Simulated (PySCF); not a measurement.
Species: Cu(AsMe3)H, C₃H₁₀AsCu (singlet state).
Bonds: Cu1–As2, As2–C3, As2–C4, As2–C5. Hydrogens: H15 on Cu1; H6, H7, H8 on C3; H9, H10, H11 on C4; H12, H13, H14 on C5.

Method: PBE0-D3(BJ)/def2-SVP geometry optimisation, gas phase in PySCF; density fitting, grid level 1; the optimiser is geomeTRIC in internal coordinates, started from a GFN2-xTB structure with every atom displaced at random (about 0.03 Å).

Step 0: E = -108721.8476 eV
```
atom  x, y, z in Å  |  force x, y, z in eV/Å
Cu1     0.0690   -0.0795   -2.7563   -0.191   0.129   0.586
As2    -0.0184   -0.0218   -0.4234    0.476   0.490  -0.080
C3      1.2804   -1.1037    0.4775    2.744   1.543   0.621
C4      0.3754    1.7167    0.4696   -7.322  -2.099   2.211
C5     -1.6314   -0.6358    0.4656    0.668   1.426   2.135
H6      1.2219   -0.9936    1.5786   -0.215  -0.138  -0.243
H7      2.3705   -0.7768    0.2149   -1.796  -0.205   0.216
H8      1.2739   -2.1271    0.2013   -0.434  -1.463  -0.357
H9      1.2338    2.1445    0.2423    4.703   2.085  -1.385
H10    -0.5139    2.4041    0.2130    1.352  -0.717   0.015
H11     0.2284    1.5797    1.5907    0.573   0.010  -1.069
H12    -2.4537    0.0023    0.2124   -0.763   0.722  -0.495
H13    -1.9209   -1.6195    0.1933   -0.029  -1.409  -0.410
H14    -1.5526   -0.5421    1.6009    0.164  -0.324  -1.194
H15     0.0048   -0.0235   -4.2364    0.071  -0.049  -0.550
```

Task: Estimate the geometry and energy of step 1. (The exact step hangs on the optimiser's Hessian estimate; all steps are aligned on step 0, rigid shifts and turns removed.)

Result: E = -108722.5178 eV, largest force 0.659 eV/Å
```
atom  x, y, z in Å  |  force x, y, z in eV/Å
Cu1     0.0542   -0.0479   -2.7333   -0.122   0.069   0.201
As2    -0.0071   -0.0131   -0.4024    0.303  -0.200  -0.261
C3      1.3193   -1.1051    0.5004    0.413  -0.063   0.119
C4      0.2923    1.6845    0.4775   -0.603  -0.007   0.266
C5     -1.6218   -0.5893    0.4900   -0.359   0.151   0.131
H6      1.2397   -1.0192    1.5946   -0.149  -0.067  -0.006
H7      2.3268   -0.7588    0.2250   -0.038   0.095  -0.104
H8      1.2640   -2.1614    0.1971   -0.196   0.057   0.021
H9      1.2504    2.1298    0.1916    0.072   0.029  -0.003
H10    -0.5381    2.3507    0.2026    0.136   0.136  -0.190
H11     0.2105    1.5426    1.5652    0.290   0.006   0.048
H12    -2.4597    0.0684    0.2049    0.087  -0.088  -0.098
H13    -1.8703   -1.6184    0.1950    0.025   0.012   0.007
H14    -1.5133   -0.5265    1.5826    0.090  -0.098   0.015
H15     0.0204   -0.0122   -4.2468    0.052  -0.031  -0.146
```

The energy changes by -0.6702 eV. The first-order estimate −F·Δx gives -1.3154 eV and the mean of the old and new forces, exact on a quadratic surface, -0.6923 eV. The step makes an angle of 53° with the force vector and moves no atom by more than 0.089 Å.

What follows is the cost of the whole optimisation. On an Arm Neoverse V1 with one thread, no GPU, shared host with 64 logical CPUs at a one-minute load of 50, this took 82 s and 0.61 GiB of memory at its peak.
